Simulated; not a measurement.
Am LVIII, 38 electrons, occupied as [Kr] 4d2 (the NIST ground configuration).

Calculated with a radial shooting solver on a logarithmic mesh with Libxc functionals: non-relativistic Kohn-Sham, PBE, spin-polarised, spherical densities, point nucleus; open shells are filled with parallel spins first (spin-orbit coupling, left out, can overturn this in heavy ions); relativity is left out, which matters for an element this heavy.

Energy parts (hartree):
part                       energy
total                 -25160.3883
kinetic                25158.1927
electron-nucleus      -54668.6879
Hartree                 4678.2668
exchange-correlation    -328.1598

Orbitals (lengths in bohr, moments of r in powers of bohr; r(max) is where P^2 peaks; r(90%) holds 90 % of the orbital's charge):
orbital	occ.	eigenvalue (hartree)	<r^4>	r(max)	<1/r>	r(90%)
1s up	1	-4062.690	2.880e-07	0.01057	94.44	0.0283
1s down	1	-4062.687	2.880e-07	0.01057	94.44	0.0283
2s up	1	-804.8398	0.00004453	0.05710	22.45	0.102
2s down	1	-804.7006	0.00004454	0.05710	22.45	0.102
2p up	3	-783.4427	0.00002754	0.04418	22.49	0.0902
2p down	3	-783.3351	0.00002754	0.04417	22.49	0.0902
3s up	1	-285.9816	0.001313	0.1527	9.032	0.235
3s down	1	-285.8984	0.001310	0.1527	9.036	0.235
3p up	3	-275.8882	0.001126	0.1429	8.992	0.227
3p down	3	-275.8100	0.001123	0.1429	8.994	0.227
3d up	5	-257.4441	0.0007002	0.1110	8.919	0.203
3d down	5	-257.3378	0.0006993	0.1111	8.919	0.203
4s up	1	-140.1778	0.01682	0.3126	4.610	0.442
4s down	1	-139.8800	0.01687	0.3127	4.604	0.442
4p up	3	-135.5298	0.01621	0.3068	4.563	0.439
4p down	3	-135.2271	0.01626	0.3068	4.558	0.439
4d up	2	-127.3162	0.01425	0.2889	4.470	0.427
4d down	0	-127.0034	0.01430	0.2889	4.468	0.428

The highest occupied level is 4d up at -3464.4 eV. For comparison, the ionisation energy in NIST's Atomic Spectra Database is 3563 eV (theoretical). In exact Kohn-Sham theory the highest level is minus the ionisation energy; the functional's error, spin-orbit coupling or QED terms that a run lacks, the filling of open shells and the uncertainty of a tabulated value can all part the two. Virial ratio -V/T = 2.00009. Spin moment in Bohr magnetons: 2. The electron density at the nucleus is 6.203e+05 e/bohr^3.

Timing: the calculation behind this took 0.13 s on one thread (processor not recorded).
